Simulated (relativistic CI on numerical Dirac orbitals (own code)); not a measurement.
Bh60+: computed level list

Calculated at this level of theory: Dirac-Coulomb-Breit CI, KLI orbitals optimised for each configuration, model QED (radiative potential, 1s self-energy scaled to tabulated hydrogen-like ionisation energies), unscaled Slater integrals (own radial code, finite nucleus).

Configuration list (outside the closed core [Ar] 3d10): 4s2 4p6 4d10 4f, 4s2 4p6 4d9 4f2, 4s2 4p5 4d10 4f2, 4s2 4p6 4d10 5s, 4s2 4p4 4d10 4f3, 4s2 4p6 4d10 5p, 4s 4p6 4d10 4f2, 4s2 4p6 4d9 4f 5s, 4s2 4p6 4d8 4f2 5s, 4s2 4p6 4d10 5d, 4s2 4p6 4d9 5s2, 4s2 4p6 4d9 4f 5p, 4s2 4p6 4d10 5f, 4p6 4d10 4f3, 4s2 4p6 4d9 5s 5p, 4s2 4p6 4d10 5g. Levels of other configurations are missing.

The lowest level is 4s2 4p6 4d10 4f 2F°_5/2, with 100 % of that term; Hund's rules for 4s2 4p6 4d10 4f give 2F° with J = 5/2, in agreement.

| No. | Configuration | Term | J | E (10³ cm⁻¹) | % | Next component (%) | Landé g |
| --- | --- | --- | --- | --- | --- | --- | --- |
| 1 | 4s2 4p6 4d10 4f | 2F° | 5/2 | 0.0 | 100 |  | 0.847 |
| 2 | 4s2 4p6 4d10 4f | 2F° | 7/2 | 293.6 | 100 |  | 1.133 |
| 3 | 4d9 4f2(3H) | 4F | 5/2 | 2900.4 | 34 | 32 4G | 0.890 |
| 4 | 4d9 4f2(3H) | 4F | 3/2 | 2904.1 | 84 | 13 2D | 0.469 |
| 5 | 4d9 4f2(3H) | 4G | 7/2 | 2936.1 | 34 | 23 2F | 0.971 |
| 6 | 4d9 4f2(3H) | 2K | 13/2 | 2951.9 | 45 | 31 4K | 0.972 |
| 7 | 4d9 4f2(3H) | 4H | 9/2 | 2973.0 | 31 | 24 2G | 0.971 |
| 8 | 4d9 4f2(1D) | 2D | 5/2 | 2988.3 | 25 | 23 4F | 1.009 |
| 9 | 4d9 4f2(3H) | 4I | 11/2 | 2990.4 | 31 | 29 2I | 0.965 |
| 10 | 4d9 4f2(3F) | 4D | 3/2 | 3025.9 | 33 | 18 2P | 1.104 |
| 11 | 4d9 4f2(3F) | 4G | 7/2 | 3026.9 | 30 | 24 2F | 1.007 |
| 12 | 4d9 4f2(3F) | 4P | 1/2 | 3051.7 | 53 | 20 4D | 1.782 |
| 13 | 4d9 4f2(3F) | 2H | 9/2 | 3059.0 | 30 | 26 2G | 0.998 |
| 14 | 4d9 4f2(1S) | 2D | 5/2 | 3172.5 | 31 | 21 4D | 1.188 |
| 15 | 4d9 4f2(3H) | 4F | 7/2 | 3180.1 | 41 | 24 4D | 1.170 |
| 16 | 4d9 4f2(3H) | 4K | 15/2 | 3212.2 | 70 | 25 2K | 1.080 |
| 17 | 4d9 4f2(3F) | 4F | 9/2 | 3214.1 | 41 | 39 4G | 1.194 |
| 18 | 4d9 4f2(3H) | 4F | 5/2 | 3220.0 | 47 | 35 2F | 0.964 |
| 19 | 4d9 4f2(3F) | 4H | 11/2 | 3236.2 | 51 | 30 4G | 1.145 |
| 20 | 4d9 4f2(1I) | 2G | 7/2 | 3242.3 | 38 | 32 4D | 1.095 |
| 21 | 4d9 4f2(3F) | 4H | 13/2 | 3249.0 | 37 | 34 2I | 1.118 |
| 22 | 4d9 4f2(3H) | 2H | 9/2 | 3267.4 | 46 | 31 2G | 0.997 |
| 23 | 4d9 4f2(1I) | 2L | 17/2 | 3271.1 | 73 | 27 4K | 1.081 |
| 24 | 4d9 4f2(3F) | 4D | 5/2 | 3272.2 | 33 | 31 2F | 1.143 |
| 25 | 4d9 4f2(3H) | 4I | 13/2 | 3276.6 | 41 | 27 2K | 1.055 |
| 26 | 4d9 4f2(1G) | 2H | 11/2 | 3282.6 | 35 | 27 2I | 1.055 |
| 27 | 4d9 4f2(1G) | 2D | 3/2 | 3283.5 | 56 | 17 2P | 0.929 |
| 28 | 4d9 4f2(3H) | 4G | 9/2 | 3283.9 | 52 | 21 2H | 1.107 |
| 29 | 4d9 4f2(3F) | 2G | 7/2 | 3286.0 | 27 | 25 2F | 1.091 |
| 30 | 4d9 4f2(3F) | 4D | 1/2 | 3297.9 | 45 | 43 2P | 0.598 |
| 31 | 4d9 4f2(3F) | 4P | 3/2 | 3327.4 | 44 | 32 2D | 1.224 |
| 32 | 4d9 4f2(3F) | 4H | 11/2 | 3330.2 | 57 | 19 2H | 1.102 |
| 33 | 4d9 4f2(3P) | 4D | 7/2 | 3348.9 | 33 | 30 2G | 1.115 |
| 34 | 4d9 4f2(1I) | 2H | 9/2 | 3351.4 | 44 | 35 2G | 1.035 |
| 35 | 4d9 4f2(1D) | 2D | 5/2 | 3379.6 | 35 | 19 2F | 1.163 |
| 36 | 4d9 4f2(1I) | 2K | 15/2 | 3383.3 | 60 | 28 4I | 1.079 |
| 37 | 4d9 4f2(3P) | 4F | 9/2 | 3390.7 | 41 | 30 2G | 1.134 |
| 38 | 4d9 4f2(1I) | 2I | 13/2 | 3399.0 | 56 | 23 4H | 1.074 |
| 39 | 4d9 4f2(1I) | 2H | 11/2 | 3406.3 | 51 | 35 2I | 1.039 |
| 40 | 4d9 4f2(3P) | 4F | 7/2 | 3415.1 | 53 | 31 2F | 1.194 |
| 41 | 4d9 4f2(3P) | 2P | 1/2 | 3420.1 | 44 | 31 4P | 1.483 |
| 42 | 4d9 4f2(3P) | 2P | 3/2 | 3426.4 | 33 | 23 4D | 1.236 |
| 43 | 4d9 4f2(3P) | 4P | 5/2 | 3436.5 | 40 | 38 2F | 1.206 |
| 44 | 4d9 4f2(3H) | 4G | 5/2 | 3456.2 | 38 | 24 2F | 0.866 |
| 45 | 4d9 4f2(3H) | 4K | 17/2 | 3504.3 | 73 | 27 2L | 1.135 |

Energies count from the lowest computed level; ° marks odd parity. Percentages are summed over parent terms; the parents shown are those of the largest component, closed shells are left out there.

The mean weight of the leading LS term, summed over parents, in these 45 levels is 47 %, and that of the leading jj configuration (from the same eigenvectors) 97 %, so jj coupling describes them better and the LS labels are nominal.

At this charge energies of transitions that change n are usually good to better than 1 %, and those within a shell (Δn = 0) to a few per cent.

LS names give the leading component of a level, which can be under half, so a name can repeat, a term be missing and a line seem to break the LS rules.

Cost: the run behind this took 2.2 s on one thread (processor not recorded).
